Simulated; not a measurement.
`[BH2][In]([CH3])[SiH3]` and `[CH3][In]([SiH3])[Cl]` differ in one atom or group.

PBE0-D4/def2-TZVP geometries, multiplicity 1.

Elements past krypton have def2 core potentials.

| property | `[BH2][In]([CH3])[SiH3]` |
| --- | --- |
| HOMO energy (ωB97M-V/def2-TZVPP) / eV | -8.69 |
| LUMO energy (PBE0/def2-TZVPP) / eV | -2.23 |
| LUMO energy (ωB97M-V/def2-TZVPP) / eV | -0.41 |
| size of the dipole moment (B3LYP/def2-TZVPP) / D | 1.17 |
| HOMO–LUMO gap (PBE0/def2-TZVPP) / eV | 4.49 |
| LUMO energy (PBE/def2-TZVPP) / eV | -3.16 |

Q: Give the same properties after the change, and the shifts. (Best estimate.)

A: Computed: 
| property | `[CH3][In]([SiH3])[Cl]` | shift |
| --- | --- | --- |
| HOMO energy (ωB97M-V/def2-TZVPP) / eV | -9.43 | -0.74 |
| LUMO energy (PBE0/def2-TZVPP) / eV | -1.84 | 0.39 |
| LUMO energy (ωB97M-V/def2-TZVPP) / eV | -0.27 | 0.14 |
| size of the dipole moment (B3LYP/def2-TZVPP) / D | 3.31 | 2.14 |
| HOMO–LUMO gap (PBE0/def2-TZVPP) / eV | 5.58 | 1.09 |
| LUMO energy (PBE/def2-TZVPP) / eV | -2.54 | 0.62 |

With PBE0 the HOMO falls by 0.70 eV and the LUMO rises by 0.39 eV, so the gap widens by about 1.09 eV. PBE moves the HOMO by -0.56 eV and ωB97M-V by -0.74 eV. Dipoles are sizes alone; their direction can turn.

B3LYP here is the variant with VWN-RPA as its local correlation; programs differ in this.

Wall times of runs on species here (10 to 12 atoms): PBE0-D4/def2-TZVPP single point (2 runs), 2.2 to 2.8 s each; B97M-V/def2-TZVPP single point (2 runs), 5.5 to 8 s each; PBE0-D4/def2-TZVP relaxation (2 runs), 16 to 32 s each; PBE0-D4/def2-TZVP vibrational analysis (2 runs), 2.1 to 2.2 min each. They ran on 4 threads of Intel Xeon Platinum 8488C (where recorded). Some hosts were shared, so the times are rough. The program was a development build.
